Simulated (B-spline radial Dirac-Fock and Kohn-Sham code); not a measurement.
## Relativistic shifts of the levels of Db⁴⁺

System: dubnium as Db⁴⁺ in the configuration [Rn] 5f14 6d1 (predicted ground configuration).

Both columns are ΔSCF binding energies of the configuration average from a radial atomic solver: non-relativistic Hartree-Fock with a point nucleus, and Dirac-Fock with a finite nucleus and the Coulomb interaction alone, averaged over the two j levels with weights 2j+1.

```
shell  Hartree-Fock (eV)  Dirac-Fock (eV)  shift (eV)  shift (%)
   1s           132919.8         161959.0   +29039.21     +21.85
   2s            23869.4          32112.2    +8242.77     +34.53
   2p            23168.7          26053.3    +2884.61     +12.45
   3s             6374.8           8543.6    +2168.86     +34.02
   3p             6023.1           6865.9     +842.80     +13.99
   3d             5372.6           5344.2      -28.39      -0.53
   4s             1787.9           2414.2     +626.25     +35.03
   4p             1616.7           1854.7     +237.97     +14.72
   4d             1297.7           1288.3       -9.36      -0.72
   4f              849.7            785.1      -64.62      -7.60
   5s              453.7            624.2     +170.52     +37.59
   5p              380.2            438.8      +58.62     +15.42
   5d              248.0            241.1       -6.98      -2.81
   5f              83.92            69.73      -14.18     -16.90
   6s              101.5            135.6      +34.11     +33.62
   6p              76.79            85.69       +8.90     +11.59
   6d              44.95            42.75       -2.20      -4.90
```

Relativity binds 1s, 2s, 2p, 3s, 3p, 4s, 4p, 5s, 5p, 6s, 6p more strongly, among those listed most of all 5s in relative terms, and 3d, 4d, 4f, 5d, 5f, 6d more weakly, because the contracted s and p shells screen the nucleus better.

Values without a named source are computed, but for edge energies of neutral atoms, which are taken from tables.
